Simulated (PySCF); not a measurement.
# Finite-field polarisability of Cl- (chlorine, charge -1)

[Ar], closed-shell 1S. Calculation: PySCF 2.14, in def2-QZVPPD (10s7p5d2f1g, 79 functions); no relativity, point nucleus. Frozen: [Ne]. Energy changes in a uniform field (μhartree):

```json
{"axis": "x", "F (au)": "0.0026", "HF": "-98.112", "MP2": "-108.352", "CCSD": "-104.970", "CCSD(T)": "-108.099"}
{"axis": "x", "F (au)": "0.0052", "HF": "-392.671", "MP2": "-433.720", "CCSD": "-420.176", "CCSD(T)": "-432.729"}
```

Question: Derive α along x at CCSD(T) from the two fields.

Answer: With ΔE = −αF²/2 − γF⁴/24, α = −(16 ΔE(F) − ΔE(2F))/(6F²) = 31.97 bohr³.

Question: And the mean polarisability at each level?

Answer: HF 29.02, MP2 32.05, CCSD 31.05, CCSD(T) 31.97 bohr³.

The polarisability of an anion needs two sets of diffuse s and p functions; this basis lacks them, so these values show the method and not the converged property.
